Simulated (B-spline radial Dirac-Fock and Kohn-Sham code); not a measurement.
**Electron momentum distribution of Po³⁹⁺: Compton profiles**

System: the Po³⁹⁺ ion, [Kr] 4d9.

The run's input, task.json:

```json
{"items": [{
  "Z": 84,
  "q": 39,
  "cfg": [[1, 0, 2], [2, 0, 2], [2, 1, 6], [3, 0, 2], [3, 1, 6], [3, 2, 10], [4, 0, 2], [4, 1, 6], [4, 2, 9]],
  "A": 209,
  "rrms": 5.5628,
  "do": ["scatter"],
  "s": [0.0, 0.09, 0.11, 0.13, 0.15, 0.19, 0.23, 0.27, 0.33, 0.4, 0.48, 0.58, 0.7, 0.85, 1.03, 1.24, 1.5, 1.81, 2.19, 2.65, 3.2, 3.87, 4.67],
  "pz": [0, 0.1, 0.2, 0.3, 0.4, 0.5, 0.6, 0.8, 1.0, 1.2, 1.4, 1.6, 1.8, 2.0, 2.5, 3.0, 4.0, 5.0, 7.0, 10.0, 15.0, 20.0, 30.0, 40.0, 60.0, 100.0],
  "hv_scatter": [2000, 10000, 20000, 30000, 100000, 200000, 500000, 1000000]
}]}
```

Launch: `python xray_run.py task.json out`

Model: the impulse approximation on configuration-average Dirac-Fock orbitals. Program: a radial finite-basis atomic code. pz is in atomic units of momentum; subshell profiles are per electron, for a selection of subshells; open shells are spread over both j values by their weights.

```
 pz   J total   J 3p1/2   J 4s1/2   J 4p3/2   J 4d5/2
  0     2.077    0.0385     0.120    0.0805    0.0601
0.5     2.071    0.0385     0.117    0.0805    0.0601
0.6     2.069    0.0385     0.116    0.0805    0.0601
0.8     2.062    0.0385     0.114    0.0804    0.0601
  1     2.054    0.0385     0.110    0.0803    0.0601
1.2     2.044    0.0385     0.106    0.0801    0.0601
1.4     2.032    0.0385     0.102    0.0799    0.0601
1.6     2.018    0.0385    0.0973    0.0795    0.0601
1.8     2.003    0.0385    0.0922    0.0789    0.0601
  2     1.985    0.0385    0.0868    0.0781    0.0600
2.5     1.932    0.0384    0.0727    0.0753    0.0598
  3     1.868    0.0382    0.0588    0.0709    0.0593
  4     1.705    0.0377    0.0358    0.0581    0.0567
  5     1.511    0.0366    0.0218    0.0422    0.0511
  7     1.117    0.0327    0.0147    0.0168    0.0331
 10    0.7157    0.0235    0.0122   0.00731    0.0102
 15    0.4166   0.00893   0.00265   0.00499   0.00316
 20    0.2549   0.00273   0.00154   0.00134   0.00275
 30    0.1037   0.00145  0.000684  0.000496  0.000790
 40   0.04897   0.00114  0.000125  0.000350  0.000172
 60   0.01576  0.000359  4.76e-05  7.88e-05  1.09e-05
100  0.003467  3.72e-05  2.05e-05  4.72e-06    < 1e-6
```

J(0) = 2.077. The 4d5/2 subshell gives the largest part, 16 %.

Mean momentum ⟨p⟩ by subshell (a.u.): 1s1/2 94.3, 2s1/2 33.6, 2p1/2 44.0, 2p3/2 37.2, 3s1/2 17.0, 3p1/2 20.3, 3p3/2 18.3, 3d3/2 21.9, 3d5/2 21.2, 4s1/2 9.92, 4p1/2 11.1, 4p3/2 10.4, 4d3/2 11.7, 4d5/2 11.5.

Values without a named source are computed, but for edge energies of neutral atoms, which are taken from tables.
